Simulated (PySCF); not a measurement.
**Spectroscopy problems**

[PySCF 2.14.0 with density-fitted response routines: GIAO PBE0/pcSseg-1 shieldings; coordinates at the GFN2-xTB level; averaged over atoms made equivalent by symmetry, fast rotation or ring inversion; non-relativistic Hamiltonian; isolated molecule; single conformer]

δ = σ(ref) − σ, references computed at the same level: 1H (σ = 31.72 ppm) and 13C (σ = 186.93 ppm) against TMS. Splittings of carbon signals by F and P are missing where no couplings were computed. Where no couplings were computed, multiplicities follow the n + 1 count of equivalent neighbours, and m marks all less simple cases (inequivalent or close neighbours, rings, F or P nearby). Shifts are as computed. Against solution values, carbons near 30 ppm lie about +3 ppm off and those near 130 ppm about +5 ppm. Of 1211 compounds with measured shifts, 218 miss one by over three times the rms of a fit or turn the order of signals round; such compounds aren't used in these exercises.

Q: C7H8. 1H NMR (400 MHz, computed): δ 8.30 (m, 1H), 8.21 (m, 1H), 6.06 (m, 1H), 5.27 (m, 1H), 5.09 (m, 1H), 4.26 (t, 1H), 2.89 (m, 2H). 13C{1H} NMR (computed): δ 149.6 (CH), 142.6 (CH), 141.7 (CH), 118.3 (CH2), 116.7 (C), 82.6 (CH), 43.2 (CH2). What is it?

A: SMILES C=CCC=C1C=C1. The formula gives 4 degrees of unsaturation (1 ring in the answer). 7 carbon signals for 7 carbons: no two carbons are equivalent. Carbon types of the structure: 1 × C, 4 × CH, 2 × CH2, which accounts for all hydrogens. δC 149.6, 142.6, 141.7, 82.6: alkene CH. δC 118.3: terminal =CH2 carbon; an sp2 carbon of a C=C bond. δC 116.7: fully substituted alkene carbon; the olefinic region. δH 5.27, 5.09: hydrogen on a terminal =CH2 carbon; a vinylic proton, deshielded by the sp2 carbon and the C=C anisotropy.

This is the structure that produced the data.

Q: C7H4FOP. 1H NMR (400 MHz, computed): δ 8.31 (m, 1H), 7.82 (m, 1H), 7.76 (m, 1H), 7.65 (m, 1H). 13C{1H} NMR (computed): δ 213.3 (C), 156.1 (C), 144.1 (C), 135.2 (CH), 131.4 (CH), 128.9 (CH), 118.5 (CH). Give a structure.

A: SMILES Fc1oc2ccccc2p1. 7 carbon signals for 7 carbons: no two carbons are equivalent. Carbon types of the structure: 3 × C, 4 × CH, which accounts for all hydrogens. δC 213.3: aromatic carbon bearing fluorine; an ipso carbon deshielded by its heteroatom. δC 156.1, 144.1: ring-fusion aromatic carbon. δC 135.2, 131.4, 128.9, 118.5: aromatic CH. δH 8.31, 7.82, 7.76, 7.65: hydrogen on an aromatic CH; ring-current deshielding.

The data come from this structure; uniqueness wasn't tested.

Q: C8H11P. 1H NMR (500 MHz, computed): δ 6.71 (m, 2H), 6.44 (m, 1H), 6.40 (m, 1H), 5.67 (m, 1H), 2.25 (m, 6H). 13C{1H} NMR (computed): δ 161.2, 148.7, 142.4, 141.5, 20.2. Identify the compound.

A: SMILES C=Cp1c(C)ccc1C. 5 carbon signals for 8 carbons: some carbons are equivalent by symmetry or fast rotation. Carbon types of the structure: 2 × C, 3 × CH, 1 × CH2, 2 × CH3, which accounts for all hydrogens. δC 161.2: unsaturated ring carbon. δC 148.7: alkene CH; as expected for a trigonal carbon in a double bond. δC 142.4: terminal =CH2 carbon; an sp2 carbon of a C=C bond. δC 141.5: unsaturated ring CH.

This is the structure that produced the data.

Timing: 3 timed runs behind this (PBE0/pcSseg-1 NMR shielding; inputs of 14 to 20 atoms) needed 17 s to 1.8 min of wall time each, on one thread of Arm Neoverse V1 (where recorded). Some hosts were shared, so the times are rough.
